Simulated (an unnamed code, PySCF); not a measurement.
C5H15AlSi (SMILES C[SiH2]C[CH2][Al]([CH3])[CH3]), singlet, at a GFN2-xTB geometry (such geometries of metal compounds can be far from the true shape), with bond 19-6 at 1.4 times its length. Base run: PySCF with CASSCF(6,6)/STO-3G.

Here is a job for PySCF.
```python
from pyscf import gto, scf, mcscf
import numpy

mol = gto.Mole()
mol.atom = '''
    Si    2.560969   -0.594745   -0.188026
    C     3.911085    0.670717    0.234872
    C     0.835645    0.154404    0.091783
    C    -0.294849   -0.846597   -0.224592
    Al   -2.084107    0.040512    0.003742
    C    -2.176477    2.014296    0.290269
    C    -3.758671   -1.040001   -0.064378
    H     2.691213   -0.999970   -1.596684
    H     2.720549   -1.784268    0.663386
    H     3.860993    0.976806    1.275709
    H     3.826509    1.565532   -0.374747
    H     4.897487    0.251059    0.064703
    H     0.706194    1.047050   -0.527312
    H     0.732189    0.492391    1.126872
    H    -0.152437   -1.231904   -1.244072
    H    -0.182384   -1.729870    0.419206
    H    -1.837739    2.592319   -0.576101
    H    -1.579655    2.364657    1.138685
    H    -3.623230    2.446782    0.560834
    H    -4.469315   -0.648905   -0.800416
    H    -4.291373   -1.048709    0.892536
    H    -3.572935   -2.086545   -0.329307
'''
mol.basis = 'sto-3g'
mol.charge = 0
mol.spin = 0
mol.verbose = 4
mol.build()

mf = scf.RHF(mol)
mf.kernel()
mc = mcscf.CASSCF(mf, 6, 6)
mc.fix_spin_(ss=0.0)
mc.kernel()
occ = numpy.linalg.eigvalsh(mc.fcisolver.make_rdm1(mc.ci, mc.ncas, mc.nelecas))[::-1]
ss = mc.fcisolver.spin_square(mc.ci, mc.ncas, mc.nelecas)[0]
print('natural occupations', occ.round(4), ' <S^2>', round(ss, 4))
```

Programs used: unnamed code, PySCF; a row that names a program was run with it.

Each row names what was changed in the base input (with any setting that the change needs).

| change | ΔE vs base (mEh) | natural occupations | <S^2> of the state | outcome |
|---|---|---|---|---|
| base | 0.000 | 1.98 1.97 1.91 0.09 0.03 0.02 | 0.00 | converged |
| solver = newton | 0.000 | 1.98 1.97 1.91 0.09 0.03 0.02 | 0.00 | converged |
| active space = 8 electrons, 7 orbitals | -0.816 | 2.00 1.98 1.97 1.91 0.09 0.03 0.02 | 0.00 | converged |
| orbitals = fixed (CASCI) | 45.658 | 2.00 1.99 1.95 0.04 0.01 0.00 | 0.00 | converged |
| active space = 2 electrons, 3 orbitals | (withheld) | (withheld) | 0.00 | converged |
| fix_spin_ = off | 0.000 | 1.98 1.97 1.91 0.09 0.03 0.02 | 0.00 | converged |
| state_average = 2 states | - | - | - | not converged |
| code = unnamed; correction = SC-NEVPT2, all electrons | (withheld) | - | - | converged |
| start = MP2 natural orbitals | 0.000 | 1.98 1.97 1.91 0.09 0.03 0.02 | 0.00 | converged |
| active space = 10 electrons, 9 orbitals | (withheld) | (withheld) | 0.00 | converged |
| correction = SC-NEVPT2 | -307.0 | 1.98 1.97 1.91 0.09 0.03 0.02 | 0.00 | converged |

Question: Fill in the missing entries.

Answer: 
- active space = 2 electrons, 3 orbitals, ΔE vs base (mEh): 57.450
- active space = 2 electrons, 3 orbitals, natural occupations: 1.98 0.02 0.00
- code = unnamed; correction = SC-NEVPT2, all electrons, ΔE vs base (mEh): -308.2
- active space = 10 electrons, 9 orbitals, ΔE vs base (mEh): -13.741
- active space = 10 electrons, 9 orbitals, natural occupations: 2.00 1.98 1.98 1.97 1.91 0.09 0.03 0.02 0.02

Active orbitals are taken around the Fermi level unless the row says otherwise; CASSCF can end in different local minima, and two programs can end on different orbitals. State-averaged rows give the lowest state.
